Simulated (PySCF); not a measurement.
NMR data simulated for an unnamed compound:

¹H NMR (300 MHz, computed): δ 6.66 (m, 1H), 6.41 (m, 1H), 6.29 (m, 1H), 2.60 (m, 6H), 1.33 (m, 3H).

¹³C{¹H} NMR (computed): δ 141.2 (CH2), 138.9 (CH), 36.0 (CH3), 18.3 (CH3).

Relativity neglected, fast rotation and ring inversion assumed for equivalent nuclei, isolated molecule, a single conformation. Geometry: GFN2-xTB; NMR shieldings at PBE0/pcSseg-1/GIAO; PySCF.

Referencing at the same level of theory: ¹H (σref 31.72), ¹³C (σref 186.93) against TMS.

Which of these does the molecule contain: an N-methyl group, a vinyl group CH=CH2, a C≡C triple bond, a non-aromatic C=C double bond, a (CH3)2CH unit, a CH3CH2 unit?

Answers


- An N-methyl group: yes (δC 36.0; δH 2.60 (m)).
- A vinyl group CH=CH2: yes (δC 141.2, 138.9; δH 6.66 (m), 6.41 (m), 6.29 (m)).
- A C≡C triple bond: no.
- A non-aromatic C=C double bond: yes.
- A (CH3)2CH unit: no.
- A CH3CH2 unit: no.

The data belong to SMILES C=C[P@@](C)(=O)N(C)C, C₅H₁₂NOP; they needn't prove each group on their own.

Carbon signals by region: 2 in the sp2 and nitrile region (100–160 ppm), 2 below 50 ppm.

Splittings by ³¹P in the carbon and heteronuclear signals aren't shown, as no couplings were computed. Shifts are as computed. Against solution values, carbons near 30 ppm lie about +3 ppm off and those near 130 ppm about +5 ppm (rms about the fit 2.1 ppm; single classes can miss by 10 ppm). Of 16 compounds with measured shifts, 5 miss one by over three times the rms of a fit or turn the order of signals round; such compounds aren't used in these exercises. Signals without a measured value on file couldn't be tested in this way; 1H shifts scatter by 0.2 ppm about their fit, and single ones miss by 0.5 ppm. No couplings were computed; multiplicities are counted from neighbouring protons, with m where these are inequivalent, close in shift, in a saturated or five-membered ring or joined by F or P, and br s for small geminal =CH2 splittings.

The PBE0/pcSseg-1 NMR shielding run behind this (20 atoms in its input) took 97 s of wall time on one thread (processor not recorded).
